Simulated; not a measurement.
Er I, 68 electrons, occupied as [Xe] 4f12 6s2. Method: Dirac Kohn-Sham, PBE, spin-unpolarised, spherical densities, point nucleus; open shells fill j = l - 1/2 first; computed with a radial shooting solver on a logarithmic mesh with Libxc functionals.

Unscreened Slater integrals over Kohn-Sham orbitals (eV). Large and small components are both included.

\begin{tabular}{lr}
integral & value \\ \hline
F0(4f7/2,4f7/2) & 30.879 \\
F2(4f7/2,4f7/2) & 14.163 \\
F4(4f7/2,4f7/2) & 8.7960 \\
F6(4f7/2,4f7/2) & 6.3040 \\
F0(4f7/2,4f5/2) & 31.242 \\
F2(4f7/2,4f5/2) & 14.359 \\
F4(4f7/2,4f5/2) & 8.9224 \\
G2(4f7/2,4f5/2) & 14.321 \\
G4(4f7/2,4f5/2) & 8.9000 \\
G6(4f7/2,4f5/2) & 6.3801 \\
F0(4f7/2,6s1/2) & 8.0170 \\
G3(4f7/2,6s1/2) & 0.26862 \\
F0(4f7/2,5p3/2) & 19.188 \\
F2(4f7/2,5p3/2) & 6.4217 \\
G2(4f7/2,5p3/2) & 3.5015 \\
G4(4f7/2,5p3/2) & 2.6360 \\
F0(4f5/2,4f5/2) & 31.613 \\
F2(4f5/2,4f5/2) & 14.562 \\
F4(4f5/2,4f5/2) & 9.0541 \\
F0(4f5/2,6s1/2) & 8.0287 \\
G3(4f5/2,6s1/2) & 0.25260 \\
F0(4f5/2,5p3/2) & 19.293 \\
F2(4f5/2,5p3/2) & 6.3696 \\
G2(4f5/2,5p3/2) & 3.3971 \\
G4(4f5/2,5p3/2) & 2.5714 \\
F0(6s1/2,6s1/2) & 6.1176 \\
F0(6s1/2,5p3/2) & 7.7197 \\
G1(6s1/2,5p3/2) & 0.57054 \\
F0(5p3/2,5p3/2) & 16.013 \\
F2(5p3/2,5p3/2) & 8.5550 \\
\end{tabular}

The calculation behind this took 0.19 s (wall time) on one thread (processor not recorded).
